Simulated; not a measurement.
Consider the redistribution: `BCCBC` + `C[O][ZnH]` → `CBOC` + `BC[CH2][ZnH]`.

Gas-phase electronic energies from the program, PBE0-D4/def2-TZVP geometries. CCSD(T)/CBS adds triple-zeta CCSD(T) − MP2 to the extrapolated MP2 energy (def2 sets, frozen cores). DFT in def2-TZVPP. B3LYP here is the variant with VWN-RPA as its local correlation; programs differ in this. Scalar relativity is left out up to krypton. Each species was taken in one conformer, which may not be the lowest.

Question: Is it downhill or uphill in electronic energy at CCSD(T)/CBS, and by how much? (Estimate.)

Answer: The calculation gave: Downhill: ΔE = -0.85 eV.

Question: What do these levels give: PBE-D4, B3LYP-D4, ωB97M-V, PBE, r2SCAN, PBE0, B3LYP, MP2/def2-TZVPP, CCSD/def2-TZVPP, CCSD(T)/def2-TZVPP, SCS-MP2/def2-QZVPP, CCSD/CBS(def2)? (An estimate is asked.)

Answer: The calculation gave: PBE-D4 -0.89, B3LYP-D4 -0.89, ωB97M-V -0.91, PBE -0.90, r2SCAN -0.85, PBE0 -0.90, B3LYP -0.90, MP2/def2-TZVPP -0.88, CCSD/def2-TZVPP -0.87, CCSD(T)/def2-TZVPP -0.89, SCS-MP2/def2-QZVPP -0.83, CCSD/CBS(def2) -0.83 eV.

Largest T1 diagnostic among the species: 0.017.

In def2-TZVPP, CCSD(T) changes the Hartree–Fock value by −0.07 eV (the triples alone add −0.02 eV) and MP2 by −0.06 eV.

Wall-clock times of runs on species here (7 to 15 atoms): PBE-D4/def2-TZVPP single point (4 runs), 1.8 to 3.6 s each; CCSD(T)/def2-TZVPP single point (2 runs), 2.3 to 14 min each. They ran on 2 to 4 threads of various AMD EPYC and Arm Neoverse processors (where recorded). Some hosts were shared with other jobs. The program was a development build.
